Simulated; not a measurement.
A nudged elastic band was laid between two geometries of CH₇BNSSb (12 atoms, charge 0, multiplicity 1).

Method: RKS PBE0-D4/def2-SVP.

```json
{
 "movable images": "5",
 "climbing image": "yes",
 "spring": "5.0 eV/Å²",
 "optimiser": "quadratic models (default)",
 "start path": "IDPP",
 "force threshold": "0.05 eV/Å",
 "iteration limit": "60",
 "end points": "relaxed"
}
```

Image 0:

```xyz
12
Properties=species:S:1:pos:R:3
B -0.311 2.186 0.696
S -0.540 0.627 1.490
C -0.232 -0.637 0.201
N -1.035 -0.406 -0.967
Sb 1.898 -0.589 -0.384
H 0.020 2.265 -0.458
H -0.507 3.147 1.396
H -0.415 -1.587 0.737
H -2.028 -0.385 -0.731
H -0.895 -1.144 -1.655
H 2.379 -1.484 1.003
H 1.743 -2.049 -1.293
```

Image 6:

```xyz
12
Properties=species:S:1:pos:R:3
B -0.516 2.154 -0.292
S -0.494 1.258 1.225
C -0.150 -0.508 0.779
N -0.872 -0.939 -0.370
Sb 2.033 -0.696 0.550
H -0.331 1.612 -1.349
H -0.735 3.334 -0.174
H -0.388 -1.032 1.726
H -1.858 -1.098 -0.173
H -0.475 -1.771 -0.794
H 1.907 -2.309 -0.054
H 1.956 -0.060 -1.041
```

(1) Which bonds break or form, and what moves?

(2) Give the energies along the band, and the barrier.

(3) What is the geometry of the highest image?

(4) What are the harmonic wavenumbers there?

Answers

(1) No bond is made or broken. The dihedral H8–C3–Sb5–H12 goes from 59 to 171°.

(2) The forces met the threshold. The highest image is number 3 of 0 to 6, 0.072 eV above the first end and 0.056 eV above the last; the last end lies 0.016 eV above the first. A vibrational analysis at the climbing image gives one clearly imaginary mode, 131i cm⁻¹: a first-order saddle point.

```json
{"image": "0", "path coordinate (Å)": "0.00", "energy (eV)": "0.000", "dihedral H8–C3–Sb5–H12 (°)": "59"}
{"image": "1", "path coordinate (Å)": "0.65", "energy (eV)": "0.018", "dihedral H8–C3–Sb5–H12 (°)": "77"}
{"image": "2", "path coordinate (Å)": "1.29", "energy (eV)": "0.056", "dihedral H8–C3–Sb5–H12 (°)": "96"}
{"image": "3", "path coordinate (Å)": "1.94", "energy (eV)": "0.072", "dihedral H8–C3–Sb5–H12 (°)": "115"}
{"image": "4", "path coordinate (Å)": "2.60", "energy (eV)": "0.057", "dihedral H8–C3–Sb5–H12 (°)": "135"}
{"image": "5", "path coordinate (Å)": "3.25", "energy (eV)": "0.030", "dihedral H8–C3–Sb5–H12 (°)": "153"}
{"image": "6", "path coordinate (Å)": "3.91", "energy (eV)": "0.016", "dihedral H8–C3–Sb5–H12 (°)": "171"}
```

(3) 
```xyz
12
Properties=species:S:1:pos:R:3:forces:R:3
B -0.463 2.267 -0.028 0.00 0.01 0.00
S -0.723 1.111 1.278 0.00 0.00 0.00
C -0.172 -0.502 0.592 -0.01 0.01 -0.01
N -0.961 -0.849 -0.555 0.01 0.01 0.01
Sb 1.988 -0.425 0.077 -0.01 -0.02 0.00
H 0.058 1.935 -1.063 0.00 0.00 0.00
H -0.820 3.397 0.191 0.00 0.00 0.00
H -0.255 -1.179 1.464 0.00 0.00 0.00
H -1.947 -0.943 -0.307 0.00 0.00 0.00
H -0.649 -1.725 -0.967 0.00 0.00 0.00
H 2.293 -1.961 0.796 0.01 0.00 0.00
H 1.728 -1.180 -1.444 0.00 0.00 0.00
```

(4) 131i, 79, 145, 204, 237, 284, 392, 453, 506, 611, 652, 702, 771, 816, 839, 842, 909, 1119, 1139, 1173, 1248, 1312, 1611, 1935, 1954, 2594, 2710, 3013, 3515, 3623 cm⁻¹.

The run took 4.7 min on 2 threads of Arm Neoverse V1 (shared host), peak memory 0.32 GiB.
